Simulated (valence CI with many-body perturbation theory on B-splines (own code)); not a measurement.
**E1 transitions of Bh92+**

Method: relativistic CI+MBPT: five valence electrons over a frozen Dirac-Fock core [Ne], a basis of 9 s, 9 p, 8 d, 6 f, 3 g, 1 h functions for each j, with the one-electron correlation potential Σ1 (screened to all orders), the two-electron term Σ2, the three-electron term Σ3, Breit, model QED; selected single and double excitations, second order for the rest (own B-spline code, finite nucleus).

The last digits are not significant, and no measured levels were compared; by estimate large intervals hold to a few tenths of a per cent, small ones and those within an open d or f shell to about a per cent. Among the levels kept, up to 620 cm⁻¹ of a level comes from second order outside the variational space, and about a tenth of that is noise between levels of different J, which matters for small intervals.

Lines 151 to 200 of 224 in falling wavelength, among levels below 3635.9 eV, chosen from the strongest by gf and those to the six lowest levels. Wavelengths and rates use the calculated energies. Electric multipoles are in the length gauge, E1 and E2 with the static RPA response of the core. Weak lines are less certain than strong ones. Lines between different terms over intervals too small for the method are left out, as are lines whose strength nearly cancels. The highest levels of a list are the least certain.

Levels are named by their leading jj configuration (3d3/2^4 stands for four electrons in 3d with j = 3/2), which in mixed levels can hold well under half, so a name can repeat and another be missing. Letters in brackets count levels of one name in rising energy.

```csv
λ vac (nm),Upper,Lower,A (s⁻¹),S (a.u.) with core polarisation,S without
1.432,(3s 3p1/2^2 3p3/2 3d5/2) J=7/2 [b],(3s 3p1/2^2 3p3/2^2) J=5/2,1.06e+12,1.22e-02,1.23e-02
1.432,(3s^2 3p1/2 3d3/2 3d5/2) J=3/2 [a],(3s^2 3p1/2 3p3/2 3d3/2) J=3/2 [a],3.90e+11,2.26e-03,2.28e-03
1.411,(3s^2 3p1/2 3d3/2 3d5/2) J=5/2 [a],(3s 3p1/2^2 3p3/2^2) J=5/2,7.96e+10,6.62e-04,6.68e-04
1.408,(3s^2 3p1/2 3p3/2 3d5/2) J=3/2 [b],(3s^2 3p1/2 3p3/2^2) J=3/2,1.31e+09,7.21e-06,7.26e-06
1.408,(3s^2 3p1/2 3d3/2 3d5/2) J=7/2 [a],(3s 3p1/2^2 3p3/2^2) J=5/2,1.43e+11,1.57e-03,1.58e-03
1.403,(3s^2 3p1/2 3p3/2 3d5/2) J=1/2,(3s^2 3p1/2 3p3/2^2) J=3/2,3.01e+11,8.20e-04,8.27e-04
1.390,(3s 3p1/2^2 3p3/2 3d5/2) J=3/2 [b],(3s 3p1/2^2 3p3/2^2) J=5/2,1.22e+11,6.47e-04,6.53e-04
1.201,(3s 3p1/2^2 3d3/2^2) J=3/2,(3s^2 3p1/2 3p3/2^2) J=1/2,6.25e+06,2.14e-08,2.15e-08
1.171,(3s 3p1/2^2 3d3/2^2) J=3/2,(3s^2 3p1/2 3p3/2^2) J=5/2,3.24e+07,1.03e-07,1.04e-07
1.154,(3s 3p1/2^2 3d3/2^2) J=3/2,(3s^2 3p1/2 3p3/2^2) J=3/2,9.95e+05,3.02e-09,3.02e-09
1.152,(3s 3p1/2^2 3d3/2^2) J=5/2,(3s^2 3p1/2 3p3/2^2) J=5/2,2.60e+07,1.18e-07,1.19e-07
1.142,(3s 3p1/2^2 3d3/2^2) J=1/2,(3s^2 3p1/2 3p3/2^2) J=1/2,2.37e+06,3.49e-09,3.50e-09
1.136,(3s 3p1/2^2 3d3/2^2) J=5/2,(3s^2 3p1/2 3p3/2^2) J=3/2,1.47e+08,6.36e-07,6.42e-07
1.099,(3s 3p1/2^2 3d3/2^2) J=1/2,(3s^2 3p1/2 3p3/2^2) J=3/2,7.03e+07,9.22e-08,9.30e-08
0.8589,(3s^2 3p1/2 3p3/2^2) J=3/2,(3s^2 3p1/2^2 3d5/2) J=5/2,3.48e+07,4.35e-08,4.46e-08
0.8495,(3s^2 3p1/2 3p3/2^2) J=5/2,(3s^2 3p1/2^2 3d5/2) J=5/2,1.62e+09,2.93e-06,2.97e-06
0.6497,(3s^2 3p1/2 3p3/2^2) J=3/2,(3s^2 3p1/2^2 3d3/2) J=3/2,4.77e+07,2.58e-08,2.57e-08
0.6443,(3s^2 3p1/2 3p3/2^2) J=5/2,(3s^2 3p1/2^2 3d3/2) J=3/2,3.62e+10,2.86e-05,2.89e-05
0.6357,(3s^2 3p1/2 3p3/2^2) J=1/2,(3s^2 3p1/2^2 3d3/2) J=3/2,3.77e+09,9.55e-07,9.65e-07
0.5810,(3s 3p1/2^2 3p3/2 3d3/2) J=5/2 [a],(3s^2 3p1/2^2 3d5/2) J=5/2,5.96e+08,3.46e-07,3.46e-07
0.5803,(3s 3p1/2^2 3p3/2 3d3/2) J=3/2 [a],(3s^2 3p1/2^2 3d5/2) J=5/2,1.29e+09,4.97e-07,5.04e-07
0.5760,(3s 3p1/2^2 3p3/2 3d3/2) J=7/2,(3s^2 3p1/2^2 3d5/2) J=5/2,1.78e+11,1.34e-04,1.36e-04
0.5700,(3s 3p1/2^2 3p3/2 3d3/2) J=3/2 [b],(3s^2 3p1/2^2 3d5/2) J=5/2,1.91e+10,6.98e-06,7.05e-06
0.5698,(3s^2 3p1/2 3d3/2^2) J=5/2,(3s^2 3p1/2^2 3d5/2) J=5/2,2.01e+10,1.10e-05,1.11e-05
0.5582,(3s 3p1/2^2 3p3/2 3d3/2) J=5/2 [b],(3s^2 3p1/2^2 3d5/2) J=5/2,1.20e+10,6.19e-06,6.26e-06
0.5403,(3s^2 3p1/2 3d3/2^2) J=3/2,(3s^2 3p1/2^2 3d5/2) J=5/2,2.18e+10,6.79e-06,6.87e-06
0.4771,(3s 3p1/2^2 3p3/2 3d3/2) J=5/2 [a],(3s^2 3p1/2^2 3d3/2) J=3/2,3.26e+11,1.05e-04,1.06e-04
0.4766,(3s 3p1/2^2 3p3/2 3d3/2) J=3/2 [a],(3s^2 3p1/2^2 3d3/2) J=3/2,2.04e+12,4.37e-04,4.41e-04
0.4763,(3s 3p1/2^2 3p3/2 3d5/2) J=5/2,(3s^2 3p1/2^2 3d5/2) J=5/2,7.33e+12,2.35e-03,2.37e-03
0.4761,(3s 3p1/2^2 3p3/2^2) J=5/2,(3s^2 3p1/2^2 3p3/2) J=3/2,9.98e+12,3.19e-03,3.22e-03
0.4756,(3s 3p1/2^2 3p3/2 3d3/2) J=1/2 [a],(3s^2 3p1/2^2 3d3/2) J=3/2,3.40e+11,3.61e-05,3.65e-05
0.4744,(3s 3p1/2^2 3p3/2 3d5/2) J=7/2 [a],(3s^2 3p1/2^2 3d5/2) J=5/2,1.06e+12,4.48e-04,4.52e-04
0.4730,(3s 3p1/2^2 3p3/2 3d5/2) J=3/2 [a],(3s^2 3p1/2^2 3d5/2) J=5/2,5.13e+12,1.07e-03,1.08e-03
0.4710,(3s 3p1/2^2 3p3/2 3d5/2) J=7/2 [b],(3s^2 3p1/2^2 3d5/2) J=5/2,2.39e+13,9.87e-03,9.97e-03
0.4707,(3s^2 3p1/2 3p3/2 3d3/2) J=3/2 [a],(3s^2 3p1/2^2 3p3/2) J=3/2,7.98e+12,1.64e-03,1.66e-03
0.4696,(3s 3p1/2^2 3p3/2 3d3/2) J=3/2 [b],(3s^2 3p1/2^2 3d3/2) J=3/2,1.15e+13,2.36e-03,2.38e-03
0.4695,(3s^2 3p1/2 3d3/2^2) J=5/2,(3s^2 3p1/2^2 3d3/2) J=3/2,5.48e+12,1.68e-03,1.69e-03
0.4687,(3s^2 3p1/2 3p3/2 3d3/2) J=5/2 [a],(3s^2 3p1/2^2 3p3/2) J=3/2,3.39e+10,1.03e-05,1.04e-05
0.4686,(3s^2 3p1/2 3d3/2 3d5/2) J=5/2 [a],(3s^2 3p1/2^2 3d5/2) J=5/2,4.86e+11,1.48e-04,1.49e-04
0.4683,(3s^2 3p1/2 3p3/2 3d3/2) J=1/2 [a],(3s^2 3p1/2^2 3p3/2) J=3/2,9.05e+12,9.18e-04,9.27e-04
0.4683,(3s^2 3p1/2 3d3/2 3d5/2) J=7/2 [a],(3s^2 3p1/2^2 3d5/2) J=5/2,3.14e+12,1.27e-03,1.29e-03
0.4669,(3s^2 3p1/2 3p3/2 3d3/2) J=1/2 [b],(3s^2 3p1/2^2 3p3/2) J=3/2,3.89e+12,3.91e-04,3.95e-04
0.4665,(3s^2 3p1/2 3p3/2 3d3/2) J=3/2 [b],(3s^2 3p1/2^2 3p3/2) J=3/2,1.15e+13,2.31e-03,2.33e-03
0.4663,(3s 3p1/2^2 3p3/2 3d5/2) J=3/2 [b],(3s^2 3p1/2^2 3d5/2) J=5/2,1.35e+13,2.70e-03,2.73e-03
0.4659,(3s^2 3p1/2 3d3/2 3d5/2) J=5/2 [b],(3s^2 3p1/2^2 3d5/2) J=5/2,6.57e+12,1.97e-03,1.99e-03
0.4659,(3s 3p1/2^2 3p3/2 3d3/2) J=1/2 [b],(3s^2 3p1/2^2 3d3/2) J=3/2,3.01e+13,3.00e-03,3.03e-03
0.4656,(3s^2 3p1/2 3d3/2 3d5/2) J=3/2 [a],(3s^2 3p1/2^2 3d5/2) J=5/2,2.21e+12,4.39e-04,4.44e-04
0.4616,(3s 3p1/2^2 3p3/2 3d3/2) J=5/2 [b],(3s^2 3p1/2^2 3d3/2) J=3/2,1.24e+14,3.61e-02,3.65e-02
0.4561,(3s^2 3p1/2 3p3/2 3d3/2) J=5/2 [b],(3s^2 3p1/2^2 3p3/2) J=3/2,1.08e+14,3.03e-02,3.06e-02
0.4526,(3s^2 3p1/2 3d3/2 3d5/2) J=5/2 [c],(3s^2 3p1/2^2 3d5/2) J=5/2,1.92e+14,5.27e-02,5.32e-02
```

Time and hardware: the calculation behind this took 2.8 min (wall time) on one thread of Arm Neoverse V1. The host was shared with other jobs.
